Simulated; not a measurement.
Values are calculated unless marked as measured or tabulated.
Sg, configuration [Rn] 5f14 6d4 7s2.

Code: a radial shooting solver on a logarithmic mesh with Libxc functionals. Model: scalar-relativistic Kohn-Sham, PW91, spin-polarised, spherical densities, finite nucleus; open shells are filled with parallel spins first (spin-orbit coupling, left out, can overturn this in heavy ions); Fermi nuclear charge, rms radius 5.97 fm (estimated from 0.836 A^(1/3) + 0.57 fm).

Energy parts (eV):
part                       energy
total                 -1100898.67
kinetic                1394651.43
electron-nucleus      -2878136.98
Hartree                 399377.16
exchange-correlation    -16790.29

Orbitals (lengths in bohr, moments of r in powers of bohr; <r^-3> diverges for s and p1/2):
orbital  occ.  eigenvalue (eV)  <r^-3>
1s up       1        -165710.8       -
1s down     1        -165710.8       -
2s up       1        -32846.71       -
2s down     1        -32846.64       -
2p up       3        -25604.64   89240
2p down     3        -25604.57   89240
3s up       1        -8658.466       -
3s down     1        -8658.446       -
3p up       3        -6708.330   22930
3p down     3        -6708.310   22930
3d up       5        -5380.036    2179
3d down     5        -5379.991    2179
4s up       1        -2388.055       -
4s down     1        -2387.999       -
4p up       3        -1755.264    6483
4p down     3        -1755.214    6483
4d up       5        -1249.098   576.3
4d down     5        -1249.037   576.3
4f up       7        -757.6329   134.5
4f down     7        -757.5764   134.5
5s up       1        -578.6446       -
5s down     1        -578.5071       -
5p up       3        -371.8208    1763
5p down     3        -371.7047    1762
5d up       5        -193.0275   134.6
5d down     5        -192.9131   134.6
5f up       7         -29.6011   19.66
5f down     7         -29.2248   19.85
6s up       1         -90.6270       -
6s down     1         -89.8864       -
6p up       3         -40.7737   288.4
6p down     3         -39.2775   296.8
6d up       4          -4.4341   8.888
6d down     0          -2.4030   8.486
7s up       1          -7.5126       -
7s down     1          -5.7177       -
7p up       0          -1.4785   15.83

The highest occupied level is 6d up at -4.434 eV. Summed over all electrons, <r^2> = 85.32 bohr^2, which gives a Langevin (diamagnetic) susceptibility term of -67.6 x 10^-6 cm^3/mol. The density falls to 0.001 e/bohr^3 at r = 4.78 bohr.

Cost: the run behind this needed 0.44 s of wall time on one thread (processor not recorded).
